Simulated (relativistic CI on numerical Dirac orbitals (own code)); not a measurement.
# Np⁶⁺: 5d photoemission

Computed with this model: Dirac-Coulomb-Breit CI, KLI orbitals optimised for each configuration, a model potential for QED, valence Slater integrals scaled by 0.9, multiplet model of photoemission in the sudden approximation; configurations [Rn] 5f → [Xe] 4f14 5d9 5f 6s2 6p6; 80 K; Lorentzian 0.56 eV and Gaussian 0.6 eV FWHM. Energies are those of the free ion, without screening or charge transfer. The energies are binding energies and can lie tens of eV above those of solids. S is read from ⟨S²⟩ = S(S + 1).

Computed curve for free ion, scaled to 100 at the maximum (points under 2 are left out and the grid is thinned):

Energy (eV), Intensity and a bar:
```
    181.6        2.1 
    182.1        3.6 
    182.6        8.5 ##
    183.1       12.5 ###
    183.6       20.1 ######
    184.1       18.4 #####
    184.6       16.0 ####
    185.1       39.9 ############
    185.6       89.0 ###########################
    186.1       68.2 ####################
    186.6       69.5 #####################
    187.1      100.0 ##############################
    187.6       57.1 #################
    188.1       20.8 ######
    188.6       11.2 ###
    189.1       11.5 ###
    189.6       10.3 ###
    190.1        7.0 ##
    190.6       11.6 ###
    191.1       10.6 ###
    191.6        4.7 #
    192.1        3.4 
    192.6        3.8 #
    193.1        5.6 #
    193.6       12.0 ###
    194.1       40.2 ############
    194.6       69.0 #####################
    195.1       35.3 ##########
    195.6       29.0 ########
    196.1       22.9 ######
    196.6       24.3 #######
    197.1       31.8 #########
    197.6       28.5 ########
    198.1       19.1 #####
    198.6        6.4 #
    199.1        2.9 
    213.4        3.1 
    213.9        9.8 ##
    214.4        8.4 ##
    214.9        2.4
```

The ground state has S = 0.50, and the centroid lies at 190.50 eV.
